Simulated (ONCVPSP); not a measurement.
# Debugging a pseudopotential input (manganese, ONCVPSP 4.0.1)

Command:

```bash
oncvpspr.x < Mn.dat > Mn.out
```

Input:

```
# ATOM AND REFERENCE CONFIGURATION
# atsym  z   nc   nv     iexc    psfile
  Mn 25.00    5    2        4      upf
#
#   n    l    f
    1    0    2.00
    2    0    2.00
    2    1    6.00
    3    0    2.00
    3    1    6.00
    3    2    5.00
    4    0    3.00
#
# PSEUDOPOTENTIAL AND OPTIMIZATION
# lmax
    3
#
#   l,   rc,      ep,       ncon, nbas, qcut
    0    2.70    0.00    4    8    3.00
    1    2.35    0.39    5    8    3.60
    2    2.00    0.00    4    9    6.50
    3    2.65    0.23    3    7    4.50
#
# LOCAL POTENTIAL
# lloc, lpopt,  rc(5),   dvloc0
    4    5    1.80    0.00
#
# VANDERBILT-KLEINMAN-BYLANDER PROJECTORs
# l, nproj, debl
    0    2    1.60
    1    2    2.50
    2    2    3.40
    3    2    2.20
#
# MODEL CORE CHARGE
# icmod, fcfact, rcfact
    0    0.00    0.00
#
# LOG DERIVATIVE ANALYSIS
# epsh1, epsh2, depsh
   -2.00    5.00    0.02
#
# OUTPUT GRID
# rlmax, drl
    6.00    0.01
#
# TEST CONFIGURATIONS
# ncnf
    4
# nvcnf
#   n    l    f
    2
    3    2    5.00
    4    0    2.00
#
    2
    3    2    5.00
    4    0    1.00
#
    2
    3    2    5.00
    4    0    0.00
#
    3
    3    2    5.00
    4    0    1.00
    4    1    1.00
#
```

This is an input that runs to its end, with one change: occupation of the last valence shell set to 3.00. The unchanged file is no sound one. Note: no bound ghost flagged; GHOST(+) flagged for s at 55.7 eV, p1/2 at 105.2 eV, p3/2 at 106.5 eV.

Question: How does the run end?

Answer: The program refuses the input: "test_data: reference configuration is negative ion".

```
ONCVPSP  (Optimized Norm-Conservinng Vanderbilt PSeudopotential)
relativistic version 4.0.1

test_data: reference configuration is negative ion
ERROR: test_data found   1 ERROR; stopping
```
